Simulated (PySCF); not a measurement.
Predicted microwave data (PBE0/pcSseg-1 in PySCF (dipole) on a GFN2-xTB geometry, gas phase) for one isomer of C8H11NSi:

* Rotational constants: A = 2843, B = 696.4, C = 673.1 MHz
* Dipole components: |μa| = 0.90 D, |μb| = 1.14 D, |μc| = 0.00 D
* Inertial defect: -152.58 u·Å²
* κ: -0.98

Question: Which structure is it? (One computed conformer of each.)
A. `[CH:1]#[C:2][CH2:3][CH2:4][Si@H:5]1[CH2:6][C@H:7]([C:8]#[N:9])[CH2:10]1` with C2–C3–C4–Si5 61°, C3–C4–Si5–C6 -174°
B. `[cH:1]1[cH:2][cH:3][c:4]([C@@H:5]2[CH2:6][CH2:7][SiH2:8]2)[n:9][cH:10]1` with C3–C4–C5–C6 -133°, C4–C5–C6–C7 -131°, C5–C6–C7–Si8 12°, C6–C7–Si8–C5 -10°, C4–C5–Si8–C7 128°
C. `[N:1]#[C:2][C:3](/[CH:4]=[CH:5]\[CH:6]1[CH2:7][CH2:8]1)=[CH:9]\[SiH3:10]` with C2–C3–C4–C5 1°, C4–C5–C6–C7 148°

Answer: B. It is c1ccc([C@@H]2CC[SiH2]2)nc1, a near-prolate asymmetric top, point group C1. The candidates at the same level (rigid rotor, commonest isotopes):

| SMILES | A (MHz) | B (MHz) | C (MHz) | μa (D) | μb (D) | μc (D) | Δ (u·Å²) | point group | rotor |
| --- | --- | --- | --- | --- | --- | --- | --- | --- | --- |
| c1ccc([C@@H]2CC[SiH2]2)nc1 | 2843 | 696.4 | 673.1 | 0.90 | 1.14 | 0.00 | -152.58 | C1 | near-prolate asymmetric top |
| C#CCC[Si@H]1C[C@H](C#N)C1 | 2456 | 598.4 | 519.0 | 4.25 | 1.88 | 2.03 | -76.55 | C1 | near-prolate asymmetric top |
| N#CC(/C=C\C1CC1)=C\[SiH3] | 2994 | 508.8 | 452.5 | 1.19 | 3.06 | 0.00 | -45.21 | near Cs | near-prolate asymmetric top |

`C#CCC[Si@H]1C[C@H](C#N)C1` has C 23 % too low; `N#CC(/C=C\C1CC1)=C\[SiH3]` has C 33 % too low. No structure here is proved a minimum.

Timing: 3 timed runs behind this (PBE0/pcSseg-1 NMR shielding; inputs of 21 atoms) took 62 s to 2.4 min of wall time each, on one thread of various Arm Neoverse and Intel Xeon processors. The hosts were shared with other jobs.
